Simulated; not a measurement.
Fl, 114 electrons, occupied as [Rn] 5f14 6d8 7s2 7p2 7d2 (a chosen configuration; the ground configuration is not known). All-electron calculation, scalar-relativistic Kohn-Sham, r2SCAN, spin-unpolarised, spherical densities, finite nucleus; meta-GGA in the generalised Kohn-Sham scheme; Fermi nuclear charge, rms radius 6.1 fm (estimated from 0.836 A^(1/3) + 0.57 fm). Program: a radial shooting solver on a logarithmic mesh with Libxc functionals.

Normalised radial functions P(r) = r R(r), r in bohr:

r,5f,7p
0.0008759,0.0000,0.0020
0.001236,0.0000,0.0034
0.001743,0.0000,0.0056
0.002439,0.0000,0.0092
0.00344,0.0000,0.0150
0.004853,0.0001,0.0241
0.006845,0.0002,0.0373
0.009656,0.0006,0.0550
0.01362,0.0020,0.0746
0.01921,0.0064,0.0884
0.0271,0.0196,0.0805
0.03823,0.0557,0.0328
0.05349,0.1400,-0.0503
0.07546,0.3125,-0.1173
0.1064,0.5718,-0.0695
0.1501,0.7832,0.0939
0.2118,0.6428,0.1518
0.2987,-0.0602,-0.0627
0.4214,-0.9825,-0.2266
0.5944,-1.3733,0.0345
0.8384,-1.0237,0.3433
1.173,-0.4718,0.1509
1.655,-0.1271,-0.3802
2.334,-0.0184,-0.6852
3.293,-0.0012,-0.5640
4.645,0.0000,-0.2685
6.552,0.0000,-0.0718
9.242,0.0000,-0.0093
13.04,0.0000,-0.0004
18.39,0.0000,0.0000

5f: eigenvalue -116.19 eV, 1 radial node at r = 0.292 bohr, <r> = 0.671 bohr, 90 % of the charge inside 1.01 bohr. 7p: eigenvalue -9.838 eV, 5 radial nodes at r = 0.0441, 0.125, 0.277, 0.577, 1.30 bohr, <r> = 2.86 bohr, 90 % of the charge inside 4.17 bohr.

Cost: the calculation behind this took 0.23 s of wall time on one thread of Arm Neoverse N1. The host was shared with other jobs, which can slow a run.
